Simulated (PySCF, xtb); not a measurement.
C3H9ClSi2, SMILES [SiH3]/C(=C/C)[SiH2]Cl. The values are those of a single conformer.

Harmonic wavenumbers (cm⁻¹) from xtb with GFN2-xTB at its own minimum, in rising order: 30, 83, 89, 115, 187, 194, 215, 353, 415, 468, 487, 525, 553, 561, 601, 704, 781, 785, 789, 813, 835, 915, 1007, 1022, 1125, 1325, 1395, 1467, 1475, 1653, 2229, 2237, 2248, 2251, 2272, 2989, 2996, 3007, 3052.

**Question.** What does PBE0-D3(BJ)/def2-SVP run with PySCF give at its own minimum? (Estimate from the structure and the level; the computed values follow.)

**Answer.** 47, 96, 121, 143, 163, 185, 212, 367, 412, 515, 552, 581, 656, 668, 729, 855, 883, 921, 923, 931, 949, 956, 989, 1057, 1151, 1344, 1385, 1437, 1450, 1688, 2218, 2222, 2229, 2241, 2252, 3048, 3114, 3127, 3172. Paired by order, the mean absolute difference is 55 cm⁻¹ and the zero-point energies are 63.3 and 65.7 kcal/mol.
